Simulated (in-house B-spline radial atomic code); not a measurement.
Atomic self-consistent-field run: Th⁸⁺. Method: scalar-relativistic (X2C) HSE06, spin-polarised, spherical fractional occupations, Fermi nucleus of rms radius 5.7848 fm. Calculated with a B-spline radial code for spherical atoms.

Command:
```bash
python run_scf.py task.json out
```
Settings (nuclear radius in fm, mass in u):
```
Z                90
configuration    [Xe] 4f14 5d10 6s2 6p2
hamiltonian      x2c
method           hse06
spin_polarised   True
nucleus          fermi
rms_radius       5.7848
atomic_mass      232.03805
speed_of_light   137.035999084
```

Output (hartree, bohr):
```
 radial grid: 67 intervals, B-splines of order 8, outer radius 22.069 bohr

 iter        energy (Eh)    residual
    1      -26426.140898    1.27e+00
    2      -26438.086055    4.67e-01
    3      -26440.916503    1.16e-01
    4      -26441.086451    3.72e-02
    5      -26441.105738    1.27e-02
    6      -26441.107771    1.92e-03
    7      -26441.107841    3.61e-04
    8      -26441.107842    1.47e-05
    9      -26441.107842    7.51e-07

 total energy                    -26441.10784
 kinetic                           32023.9401
 electron-nucleus                 -67641.5458
 Hartree                            9638.8532
 exact exchange                     -112.6845
 exchange-correlation               -349.6709

 orbital      occ     eigenvalue          <r>       <r^2>       <1/r>       r_max
 1s up      1.000     -4033.6868    0.0131729 0.000249822     135.396    0.007384
 1s down    1.000     -4033.6818    0.0131729 0.000249821     135.396    0.007384
 2s up      1.000      -752.2460    0.0582198  0.00408876     32.2939     0.04973
 2s down    1.000      -752.2438    0.0582197  0.00408875     32.2939     0.04973
 2p up      3.000      -635.0115    0.0540561   0.0035979     24.0512     0.04159
 2p down    3.000      -635.0072    0.0540563  0.00359792     24.0511     0.04159
 3s up      1.000      -191.9793     0.152026   0.0266086     11.4331      0.1413
 3s down    1.000      -191.9758     0.152026   0.0266086      11.433      0.1413
 3p up      3.000      -158.9525     0.155282   0.0280985     9.28398      0.1428
 3p down    3.000      -158.9480     0.155283   0.0280989     9.28384      0.1428
 3d up      5.000      -127.1881      0.14215   0.0236349     8.42717       0.117
 3d down    5.000      -127.1851     0.142149   0.0236348     8.42718       0.117
 4s up      1.000       -51.3071     0.331556    0.124209     4.79282      0.3155
 4s down    1.000       -51.3007      0.33156     0.12421     4.79258      0.3155
 4p up      3.000       -40.3881     0.354645     0.14299     4.03436      0.3347
 4p down    3.000       -40.3810     0.354648    0.142989     4.03415      0.3347
 4d up      5.000       -28.4261     0.370275    0.157905     3.58546      0.3394
 4d down    5.000       -28.4206      0.37024    0.157872     3.58573      0.3394
 5s up      1.000       -14.1022     0.698239    0.544646     2.07068      0.6613
 5s down    1.000       -14.0844     0.698409    0.544843     2.06975      0.6616
 5p up      3.000       -10.7158     0.780258    0.682554     1.74794      0.7301
 5p down    3.000       -10.6979     0.780098    0.682014     1.74748      0.7306
 4f up      7.000       -15.8848     0.369996    0.160687     3.22119      0.2967
 4f down    7.000       -15.8797     0.369939    0.160632     3.22156      0.2967
 5d up      5.000        -6.8567     0.918024    0.953715     1.43653      0.8315
 5d down    5.000        -6.8355     0.914364    0.945298      1.4416      0.8309
 6s up      1.000        -4.9553      1.45076     2.33167    0.929326        1.38
 6s down    1.000        -4.8412       1.4438      2.3122    0.937537       1.373
 6p up      2.000        -3.9423      1.65957     3.05253    0.787765       1.578
```


Caution: exact exchange at fractional occupations of open shells leaves self-interaction of up to several eV.

One-electron X2C: radii and densities carry no picture-change correction, so inner-shell <1/r> comes out high (for 1s by about 2 % at Z = 33, 5 % at 54, 10 % at 75, 30 % at 118) and <r> low.

Time and hardware: the calculation behind this took 0.67 s of wall time on one thread (processor not recorded).
